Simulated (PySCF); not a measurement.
Species: C₆H₄ClNO₂.
SMILES with atom numbers: `[O:1]=[N+:2]([O-:3])[c:4]1[cH:5][cH:6][cH:7][cH:8][c:9]1[Cl:10]` (hydrogens: H11 on C5; H12 on C6; H13 on C7; H14 on C8)

The same species was optimised twice, with GFN2-xTB and with PBE0-D3(BJ)/def2-SVP (PySCF), and the same property calculations (PySCF, gas phase) were run on both structures.

| coordinate | GFN2-xTB | PBE0-D3(BJ)/def2-SVP | change |
| --- | --- | --- | --- |
| N2–C4 (Å) | 1.445 | 1.468 | +0.023 |
| C5–C6 (Å) | 1.379 | 1.388 | +0.009 |
| C7–C8 (Å) | 1.382 | 1.391 | +0.009 |
| C6–C7 (Å) | 1.388 | 1.395 | +0.007 |
| C8–C9 (Å) | 1.391 | 1.397 | +0.006 |
| C4–C9 (Å) | 1.397 | 1.401 | +0.004 |
| O1=N2 (Å) | 1.208 | 1.207 | -0.001 |
| C9–Cl10 (Å) | 1.718 | 1.719 | +0.001 |
| C4–C5 (Å) | 1.393 | 1.394 | +0.001 |
| N2–O3 (Å) | 1.212 | 1.212 | 0.000 |
| C4–C9–Cl10 (°) | 122.5 | 123.4 | +0.9 |
| O1–N2–O3 (°) | 124.9 | 125.7 | +0.8 |
| O1–N2–C4 (°) | 118.5 | 117.7 | -0.8 |
| C5–C4–C9 (°) | 120.2 | 120.8 | +0.6 |
| C8–C9–Cl10 (°) | 118.7 | 118.1 | -0.6 |
| N2–C4–C5 (°) | 117.0 | 116.6 | -0.4 |
| C4–C9–C8 (°) | 118.8 | 118.4 | -0.4 |
| C4–C5–C6 (°) | 120.5 | 120.2 | -0.3 |
| O1–N2–C4–C5 (°) | 154 | 145 | -9 |

Rotational constants: A = 1537, B = 1258, C = 704.9 MHz (GFN2-xTB) against A = 1512, B = 1237, C = 702.0 MHz (PBE0-D3(BJ)/def2-SVP). Point groups within 0.08 Å: C1 and C1.

On the GFN2-xTB structure: HOMO (eV) -7.92 [PBE0/pcSseg-1]; LUMO (eV) -2.59 [PBE0/pcSseg-1]; dipole (D) 5.00 [PBE0/pcSseg-1]; GIAO shielding of O1/O3 (mean) (ppm) -316.1 [PBE0/pcSseg-1]; GIAO shielding of N2 (ppm) -126.1 [PBE0/pcSseg-1]; GIAO shielding of C4 (ppm) 36.8 [PBE0/pcSseg-1]; GIAO shielding of C5 (ppm) 51.2 [PBE0/pcSseg-1]; GIAO shielding of C6 (ppm) 54.9 [PBE0/pcSseg-1]; GIAO shielding of C7 (ppm) 47.0 [PBE0/pcSseg-1]; GIAO shielding of C8 (ppm) 49.2 [PBE0/pcSseg-1]; GIAO shielding of C9 (ppm) 43.2 [PBE0/pcSseg-1].

What do these properties become on the PBE0-D3(BJ)/def2-SVP structure?

```
                                    property          level  on GFN2-xTB  on PBE0-D3(BJ)/def2-SVP  change
                                   HOMO (eV)  PBE0/pcSseg-1        -7.92                    -7.89   +0.03
                                   LUMO (eV)  PBE0/pcSseg-1        -2.59                    -2.50   +0.09
                                  dipole (D)  PBE0/pcSseg-1         5.00                     4.90   -0.10
energy, GFN2-xTB geometry as zero (kcal/mol)  PBE0/pcSseg-1          0.0                     -0.6    -0.6
        GIAO shielding of O1/O3 (mean) (ppm)  PBE0/pcSseg-1       -316.1                   -322.9    -6.8
                  GIAO shielding of N2 (ppm)  PBE0/pcSseg-1       -126.1                   -129.5    -3.4
                  GIAO shielding of C4 (ppm)  PBE0/pcSseg-1         36.8                     31.5    -5.3
                  GIAO shielding of C5 (ppm)  PBE0/pcSseg-1         51.2                     50.6    -0.6
                  GIAO shielding of C6 (ppm)  PBE0/pcSseg-1         54.9                     52.8    -2.1
                  GIAO shielding of C7 (ppm)  PBE0/pcSseg-1         47.0                     45.8    -1.2
                  GIAO shielding of C8 (ppm)  PBE0/pcSseg-1         49.2                     46.4    -2.8
                  GIAO shielding of C9 (ppm)  PBE0/pcSseg-1         43.2                     43.6    +0.4
```

The heavy atoms differ by 0.067 Å rms after alignment. Among bonds between heavy atoms N2–C4 changes most (+0.023 Å). Changes are differences of the printed values. Neither structure is proved a minimum here.

Shape of the structure used: `[O:1]=[N+:2]([O-:3])[c:4]1[cH:5][cH:6][cH:7][cH:8][c:9]1[Cl:10]`: O1–N2–C4–C5 145°.

Wall time of the runs with 14 atoms in the input: PBE0/pcSseg-1 NMR shielding (2 runs), 26 to 32 s each; PBE0-D3(BJ)/def2-SVP geometry optimisation, 2.3 min. They ran on one thread of Arm Neoverse V1 (where recorded). This isn't a like-for-like benchmark. Some hosts were shared with other jobs.
